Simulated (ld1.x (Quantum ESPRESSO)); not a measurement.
# Transferability test, TM potential for Sm

Sm (Z = 62), norm-conserving Troullier–Martins (Kleinman–Bylander form), made with ld1.x (Quantum ESPRESSO) 7.5 (PBE, scalar-relativistic). Core [Kr], reference 4d10 4f6 5s2 5p6 5d0 6s1 6p1. Waves: 5s (bound): rc 1.80 bohr; 5p (bound): rc 2.05 bohr; 4d (bound): rc 1.15 bohr; 4f (bound): rc 1.50 bohr. Local part: the f channel. Core correction: Bessel-smoothed model core inside 0.70 bohr.

Occupied shells without a wave of their own: 6p, 6s. They enter only through the test configuration that unscreens the potential, and ld1.x also counts them in the model core charge.

Energies are relative to the spin-unpolarised reference configuration 4d10 4f6 5s2 5p6 5d0 6s1 6p1; without spin polarisation the order of configurations can differ from experiment. Not all tests gave a result: 1 of 7 tests not solved or not reliable. Left out of the table: 4d10 4f7 5s2 5p6 5d0 6s0 6p0 (solver errors, printed error -8281 eV).

ld1.x takes every shell without a wave as core, so the model core holds the 6p, 6s electrons as well and exchange and correlation see them twice. This cancels in the reference configuration, but the file is broken for other ones, and its errors say nothing about a proper core correction.

```json
{"valence configuration": "4d10 4f6 5s2 5p6 5d0 6s2 6p0", "charge": "0", "ΔE all-electron (eV)": "-2.441", "error AE − PS (meV)": "-1.9"}
{"valence configuration": "4d10 4f6 5s2 5p6 5d0 6s1 6p0", "charge": "+1", "ΔE all-electron (eV)": "3.506", "error AE − PS (meV)": "-179"}
{"valence configuration": "4d10 4f6 5s2 5p6 5d0 6s0 6p0", "charge": "+2", "ΔE all-electron (eV)": "14.595", "error AE − PS (meV)": "-603"}
{"valence configuration": "4d10 4f6 5s2 5p5 5d0 6s2 6p0", "charge": "+1", "ΔE all-electron (eV)": "25.723", "error AE − PS (meV)": "-97"}
{"valence configuration": "4d10 4f6 5s2 5p6 5d0 6s0 6p1", "charge": "+1", "ΔE all-electron (eV)": "6.636", "error AE − PS (meV)": "-123"}
{"valence configuration": "4d10 4f5 5s2 5p6 5d1 6s1 6p0", "charge": "+1", "ΔE all-electron (eV)": "6.964", "error AE − PS (meV)": "-1383"}
```

Levels in the configuration 4d10 4f6 5s2 5p6 5d0 6s0 6p0:

```json
{"level": "4d", "all-electron (eV)": "-142.033", "pseudo (eV)": "-142.205"}
{"level": "4f", "all-electron (eV)": "-15.710", "pseudo (eV)": "-15.876"}
{"level": "5s", "all-electron (eV)": "-56.646", "pseudo (eV)": "-56.770"}
{"level": "5p", "all-electron (eV)": "-36.532", "pseudo (eV)": "-36.661"}
```

Note: ghost states, extra bound levels that the all-electron valence spectrum of the same l lacks: s at -403.9 eV, p at -165.4 eV. A true bound ghost makes a file unfit for plane-wave use.

Timing: the calculation behind this took 3 s (wall time) on one thread (processor not recorded).
